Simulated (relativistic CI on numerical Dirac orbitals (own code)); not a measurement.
## One change at a time: Bh³²⁺

Base calculation: Dirac-Coulomb-Breit CI, separate exchange-only KLI orbitals for each configuration, model QED, unscaled Slater integrals.

Configuration list (outside the closed core [Kr] 4d10 4f14): 5s2 5p6 5d7, 5s2 5p6 5d6 5f, 5s2 5p5 5d8, 5s2 5p4 5d9, 5s2 5p6 5d6 6s, 5s2 5p6 5d6 5g, 5s 5p6 5d8, 5s2 5p6 5d5 5f 6s, 5s2 5p6 5d6 6p, 5s2 5p6 5d5 6s2, 5p6 5d9, 5s2 5p6 5d6 6d, 5s2 5p6 5d5 6p2, 5s 5p5 5d9, 5s2 5p6 5d6 7s, 5s 5p6 5d7 6s. Levels of other configurations are missing.

Variants: (1) valence Slater integrals scaled by 0.9; (2) QED terms removed; (3) one mean potential for all configurations. Shifts of the energy above 5s2 5p6 5d7 4F_9/2, in cm⁻¹, for the lowest level and the first level of each name with at least 55 % of one term (blank where a level changes its place among those of its configuration and J or its character, or is not in the variant):

```tsv
Level	Base	Δ(1)	Δ(2)	Δ(3)
5s2 5p6 5d7 4F_9/2	0	0	0	0
5s2 5p6 5d7 4F_7/2	218582	+930	-444	-44
5s2 5p6 5d7 4P_5/2	245373	-1371	-447	-45
5s2 5p6 5d7 2H_11/2	259828	-3326	-441	-52
5s2 5p6 5d7 2F_7/2	272632	-4085	-443	-50
5s2 5p6 5d7 2F_5/2	279420	-4987	-434	-50
5s2 5p6 5d7 2D_3/2	322386	-8688	-431	-49
5s2 5p6 5d7 4F_5/2	455325	-34	-882	-88
5s2 5p6 5d7 2H_9/2	481188	-2580	-884	-96
5s2 5p5 5d8 4G°_11/2	1424413	+9096	+2007	-1592
```

At this charge energies of transitions that change n are usually good to better than 1 %, and those within a shell (Δn = 0) to a few per cent. Terms inside the open d or f shell come out 10 to 20 % too wide with unscaled integrals.

Ionisation energy from the two ground configurations alone: base 1048.76 eV. The NIST ASD value (theoretical) is 1049 eV.

LS names give the leading component of a level, which can be under half, so a name can repeat, a term be missing and a line seem to break the LS rules.

Timing: 4 timed runs behind this needed 1.9 to 3.4 s of wall time each, on one thread (processor not recorded).
